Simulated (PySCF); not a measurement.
Al(Me)(OH)2(OH2) (CH7AlO3), SMILES O.[CH3][Al]([OH])[OH] (of its parts, which are bonded in the computed structure), neutral, multiplicity 1. Atoms are numbered in the order given.

```xyz
12

Al     0.1735    -0.0466    -0.1725
C      1.5981     1.2362    -0.5425
H      2.2367     0.9055    -1.3797
H      2.2610     1.3857     0.3256
H      1.1912     2.2216    -0.8232
O      0.5009    -1.4892     0.7461
H      1.3414    -1.9426     0.7998
O     -1.2257    -0.1423    -1.2078
H     -1.2446    -0.3023    -2.1502
O     -1.1119     0.4904     1.2431
H     -1.0301    -0.3156     1.7836
H     -1.9059     0.3657     0.6891
```

Geometry: PBE0-D3(BJ)/def2-SVP. Other conformers were not sampled.

Two levels are set side by side: PBE/pcSseg-1 (PySCF) and B3LYP/pcSseg-1 (PySCF). GIAO shifts against H2O (¹⁷O), TMS (¹H), TMS (¹³C) at the same level; non-relativistic, no solvent, atoms listed together averaged. Differences are taken from unrounded values.

```csv
quantity,B3LYP
δ(¹³C) of C2 (ppm),-16.0
δ(¹⁷O) of O10 (ppm),60.5
```

Q: What does PBE give, and how far is it from B3LYP? (The exact figures need the calculation; the answer reports its results.)

A: 
```tsv
quantity	PBE	PBE minus B3LYP
δ(¹³C) of C2 (ppm)	-16.2	-0.2
δ(¹⁷O) of O10 (ppm)	64.1	3.7
```

Rough cost on one machine, each run with all the roots and properties that it gave: B3LYP against PBE within a factor of 2.
